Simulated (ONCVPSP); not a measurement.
**Am (Z = 95): ONCV pseudisation with PBEsol, scalar-relativistic reference atom.**

Input for ONCVPSP 4.0.1:

```
# ATOM AND REFERENCE CONFIGURATION
# atsym  z   nc   nv     iexc    psfile
  Am 95.00   14    3  -116133      upf
#
#   n    l    f
    1    0    2.00
    2    0    2.00
    2    1    6.00
    3    0    2.00
    3    1    6.00
    3    2   10.00
    4    0    2.00
    4    1    6.00
    4    2   10.00
    4    3   14.00
    5    0    2.00
    5    1    6.00
    5    2   10.00
    5    3    7.00
    6    0    2.00
    6    1    6.00
    7    0    2.00
#
# PSEUDOPOTENTIAL AND OPTIMIZATION
# lmax
    2
#
#   l,   rc,      ep,       ncon, nbas, qcut
    0    2.35    0.00    4    8    6.70
    1    2.85    0.00    4    8    5.00
    2    2.35    0.20    4    8    4.80
#
# LOCAL POTENTIAL
# lloc, lpopt,  rc(5),   dvloc0
    2    5    2.35    0.00
#
# VANDERBILT-KLEINMAN-BYLANDER PROJECTORs
# l, nproj, debl
    0    2    2.50
    1    2    1.10
    2    0    0.70
#
# MODEL CORE CHARGE
# icmod, fcfact, rcfact
    3    3.25    1.30
#
# LOG DERIVATIVE ANALYSIS
# epsh1, epsh2, depsh
   -3.00    5.00    0.02
#
# OUTPUT GRID
# rlmax, drl
    6.00    0.01
#
# TEST CONFIGURATIONS
# ncnf
    4
# nvcnf
#   n    l    f
    3
    6    0    2.00
    6    1    6.00
    7    0    1.00
#
    3
    6    0    2.00
    6    1    6.00
    7    0    0.00
#
    3
    6    0    2.00
    6    1    6.00
    7    0    1.50
#
    4
    6    0    2.00
    6    1    6.00
    7    0    0.00
    7    1    1.00
#
```

Command:

```bash
oncvpsp.x < Am.dat > Am.out
```

The program printed (shortened: citation, most of the input echo, consistency checks and plot data are left out):

```
ONCVPSP  (Optimized Norm-Conservinng Vanderbilt PSeudopotential)
scalar-relativistic version 4.0.1

#   n    l    f        energy (Ha)
    1    0    2.00    -4.6164999E+03
    2    0    2.00    -8.7385886E+02
    2    1    6.00    -7.1680713E+02
    3    0    2.00    -2.2286858E+02
    3    1    6.00    -1.7964930E+02
    3    2   10.00    -1.4418772E+02
    4    0    2.00    -5.7807307E+01
    4    1    6.00    -4.3720146E+01
    4    2   10.00    -3.0247791E+01
    4    3   14.00    -1.6196671E+01
    5    0    2.00    -1.2978854E+01
    5    1    6.00    -8.5510545E+00
    5    2   10.00    -4.0835149E+00
    5    3    7.00    -9.3907518E-02
    6    0    2.00    -1.8703452E+00
    6    1    6.00    -8.4146456E-01
    7    0    2.00    -1.4363899E-01

Reference configufation results
  iterations    35
  all-electron total energy (Ha)   -3.03831570D+04

Begin loop to  construct optimized pseudo wave functions
and semi-local pseudopoentials for all angular momenta

Calculating optimized projector #   1

 for l=   0

    Fraction of norm inside rc  0.970586
    Optimizing pswf for qcut=   6.71 a_B^-1,  ecut=  22.50 Ha
    Residual kinetic energy error=  1.88D-08 Ha

    Energy error per electron        Cutoff
         Ha          eV             Ha
         0.01000     0.27211        9.53
         0.00100     0.02721       12.73
         0.00010     0.00272       15.33
         0.00001     0.00027       17.46

Calculating optimized projector #   2

 for l=   0

    Fraction of norm inside rc  0.079553
    Optimizing pswf for qcut=   6.71 a_B^-1,  ecut=  22.50 Ha
    Residual kinetic energy error=  1.07D-08 Ha

    Energy error per electron        Cutoff
         Ha          eV             Ha
         0.01000     0.27211        7.36
         0.00100     0.02721       11.49
         0.00010     0.00272       14.69
         0.00001     0.00027       17.21

   Wellstate for l =  1  n =  8
     eigenvalue =   0.2585
     asymptotic potential =   0.7585
     half-point radius = 10.5049

Calculating optimized projector #   1

 for l=   1

    Fraction of norm inside rc  0.949836
    Optimizing pswf for qcut=   5.00 a_B^-1,  ecut=  12.48 Ha
    Residual kinetic energy error=  4.27D-08 Ha

    Energy error per electron        Cutoff
         Ha          eV             Ha
         0.01000     0.27211        4.20
         0.00100     0.02721        5.48
         0.00010     0.00272        6.55
         0.00001     0.00027        7.46

Calculating optimized projector #   2

 for l=   1

    Fraction of norm inside rc  0.068244
    Optimizing pswf for qcut=   5.00 a_B^-1,  ecut=  12.48 Ha
    Residual kinetic energy error=  4.04D-07 Ha

    Energy error per electron        Cutoff
         Ha          eV             Ha
         0.01000     0.27211        3.13
         0.00100     0.02721        4.50
         0.00010     0.00272        5.73
         0.00001     0.00027        9.72

WARNING wellstate: moderately localized bound state found for n= 6 l=  2
WARNING scattering state with energy  0.05000000
WARNING will be used for the first projector

   Wellstate for l =  2  n =  6
     eigenvalue =   0.0500
     asymptotic potential =   0.5500
     half-point radius =  3.7429

Calculating optimized projector #   1

 for l=   2

    Fraction of norm inside rc  0.472771
    Optimizing pswf for qcut=   4.80 a_B^-1,  ecut=  11.54 Ha
    Residual kinetic energy error=  2.33D-05 Ha

    Energy error per electron        Cutoff
         Ha          eV             Ha
         0.01000     0.27211        3.95
         0.00100     0.02721        5.40
         0.00010     0.00272        8.49
         0.00001     0.00027       17.85

Construct Vanderbilt / Kleinmman-Bylander projectors

B matrix Hermiticity error, ll=   0
   1   2    1.7193E-04

  Orthonormal projector coefficients  8.4580E+00 -9.0205E-01

B matrix Hermiticity error, ll=   1
   1   2   -6.8802E-05

  Orthonormal projector coefficients  5.6449E-01 -3.5342E-01

Model core correction analysis
  based on d2Exc/dn_idn_j

d2excae - all-electron derivatives

   -2.114858D-02   -1.679983D-02   -1.250940D-03
   -1.679978D-02   -1.888652D-02   -3.272013D-03
   -1.250813D-03   -3.271335D-03   -2.548053D-02

d2excps - pseudofunction derivatives with no core correction

   -4.151041D-02   -2.946339D-02   -2.604915D-03
   -2.946502D-02   -2.704061D-02   -4.582267D-03
   -2.604910D-03   -4.581227D-03   -2.829018D-02

rms 2nd derivative error    9.526927E-03

rmatch, rhocmatch    1.4159    2.9521

Teter function model core charge with specified parameters

d2excps - pseudofunction derivatives with core correction

   -2.830646D-02   -2.173057D-02   -1.829214D-03
   -2.173065D-02   -2.198884D-02   -4.202276D-03
   -1.828973D-03   -4.201288D-03   -2.820028D-02

rms 2nd derivative error    3.640532E-03

Pseudoatom total energy  -30.914918

Diagnostic tests using Vanderbilt-Kleinman-Bylander pseudopotentials
  1 or more projectors used as specified by nproj input data

   l    rcore       rmatch      e in        delta e   norm test  slope test

   0   2.3542602   2.4257407  -1.8703452   0.0000012   1.0001926   1.0001824
   0   2.3542602   2.4257407  -0.1436390   0.0000011   1.0000214   1.0000174

   1   2.8509516   2.9375127  -0.8414646   0.0000003   1.0001150   1.0001138
   1   2.8509516   2.9375127   0.2585354   0.0000037   1.0001063   1.0001063

   2   2.3542602   2.4257407   0.0500000   0.0000007   1.0000005   1.0000005

 Testing for bound ghosts
   n   l    E NL Schr. Eq   E Basis Diag.   E Cutoff

   1   0       -1.870344       -1.870343     47.85
   2   0       -0.143638       -0.125315     47.85

   2   1       -0.841464       -0.841464     37.50

 Testing for highly-localized positive-energy ghosts
       l    <radius>/rc     E Basis Diag.   E Cutoff

       0        0.869745       14.642553     47.85  WARNING - GHOST(+)

Test configuration 0

   n   l     f        eae           eps        diff
   1   0  2.0000-4616.49987725
   2   0  2.0000 -873.85886123
   2   1  6.0000 -716.80713298
   3   0  2.0000 -222.86858349
   3   1  6.0000 -179.64930371
   3   2 10.0000 -144.18772326
   4   0  2.0000  -57.80730685
   4   1  6.0000  -43.72014632
   4   2 10.0000  -30.24779065
   4   3 14.0000  -16.19667138
   5   0  2.0000  -12.97885424
   5   1  6.0000   -8.55105448
   5   2 10.0000   -4.08351493
   5   3  7.0000   -0.09390752
   6   0  2.0000   -1.87034524   -1.87034402    1.21D-06
   6   1  6.0000   -0.84146456   -0.84146429    2.65D-07
   7   0  2.0000   -0.14363899   -0.14363793    1.06D-06

    Total energies and differences
      AE_ref= -3.03831570D+04  AE_tst= -3.03831570D+04  dif=  0.00D+00
      PS_ref= -3.09149181D+01  PS_tst= -3.09149181D+01  dif=  1.42D-14
      PSP excitation error= -1.42D-14

Test configuration 1

   n   l     f        eae           eps        diff
   1   0  2.0000-4616.73106171
   2   0  2.0000 -874.08899418
   2   1  6.0000 -717.03730212
   3   0  2.0000 -223.09775993
   3   1  6.0000 -179.87847844
   3   2 10.0000 -144.41693120
   4   0  2.0000  -58.03663808
   4   1  6.0000  -43.94950198
   4   2 10.0000  -30.47713832
   4   3 14.0000  -16.42591645
   5   0  2.0000  -13.20829399
   5   1  6.0000   -8.78072784
   5   2 10.0000   -4.31368608
   5   3  7.0000   -0.32494278
   6   0  2.0000   -2.10368562   -2.11780473   -1.41D-02
   6   1  6.0000   -1.07489402   -1.08585860   -1.10D-02
   7   0  1.0000   -0.33207862   -0.33316888   -1.09D-03

    Total energies and differences
      AE_ref= -3.03831570D+04  AE_tst= -3.03829211D+04  dif=  2.36D-01
      PS_ref= -3.09149181D+01  PS_tst= -3.06781932D+01  dif=  2.37D-01
      PSP excitation error= -8.14D-04

Test configuration 2

   n   l     f        eae           eps        diff
   1   0  2.0000-4616.99848371
   2   0  2.0000 -874.35487959
   2   1  6.0000 -717.30322894
   3   0  2.0000 -223.36230338
   3   1  6.0000 -180.14301695
   3   2 10.0000 -144.68151683
   4   0  2.0000  -58.30137124
   4   1  6.0000  -44.21426102
   4   2 10.0000  -30.74188129
   4   3 14.0000  -16.69051774
   5   0  2.0000  -13.47306675
   5   1  6.0000   -9.04577236
   5   2 10.0000   -4.57931046
   5   3  7.0000   -0.59058847
   6   0  2.0000   -2.37268457   -2.40426041   -3.16D-02
   6   1  6.0000   -1.34206926   -1.36605610   -2.40D-02

    Total energies and differences
      AE_ref= -3.03831570D+04  AE_tst= -3.03824875D+04  dif=  6.70D-01
      PS_ref= -3.09149181D+01  PS_tst= -3.02430894D+01  dif=  6.72D-01
      PSP excitation error= -2.25D-03

Test configuration 3

   n   l     f        eae           eps        diff
   1   0  2.0000-4616.61035750
   2   0  2.0000 -873.96887931
   2   1  6.0000 -716.91716837
   3   0  2.0000 -222.97817362
   3   1  6.0000 -179.75889340
   3   2 10.0000 -144.29732781
   4   0  2.0000  -57.91697003
   4   1  6.0000  -43.82982143
   4   2 10.0000  -30.35746275
   4   3 14.0000  -16.30629723
   5   0  2.0000  -13.08857936
   5   1  6.0000   -8.66089068
   5   2 10.0000   -4.19358771
   5   3  7.0000   -0.20448952
   6   0  2.0000   -1.98194370   -1.98850506   -6.56D-03
   6   1  6.0000   -0.95327228   -0.95840492   -5.13D-03
   7   0  1.5000   -0.23521493   -0.23589320   -6.78D-04

    Total energies and differences
      AE_ref= -3.03831570D+04  AE_tst= -3.03830627D+04  dif=  9.44D-02
      PS_ref= -3.09149181D+01  PS_tst= -3.08202923D+01  dif=  9.46D-02
      PSP excitation error= -2.36D-04

Test configuration 4

   n   l     f        eae           eps        diff
   1   0  2.0000-4616.78637073
   2   0  2.0000 -874.14366374
   2   1  6.0000 -717.09195995
   3   0  2.0000 -223.15190884
   3   1  6.0000 -179.93262304
   3   2 10.0000 -144.47109825
   4   0  2.0000  -58.09097065
   4   1  6.0000  -44.00385211
   4   2 10.0000  -30.53148466
   4   3 14.0000  -16.48019626
   5   0  2.0000  -13.26276383
   5   1  6.0000   -8.83534370
   5   2 10.0000   -4.36862069
   5   3  7.0000   -0.38006405
   6   0  2.0000   -2.16089044   -2.18349125   -2.26D-02
   6   1  6.0000   -1.13097989   -1.14795660   -1.70D-02
   7   1  1.0000   -0.21637890   -0.21788723   -1.51D-03

    Total energies and differences
      AE_ref= -3.03831570D+04  AE_tst= -3.03827733D+04  dif=  3.84D-01
      PS_ref= -3.09149181D+01  PS_tst= -3.05300132D+01  dif=  3.85D-01
      PSP excitation error= -1.15D-03
```

The run took about 7 s on one core of a shared server CPU.
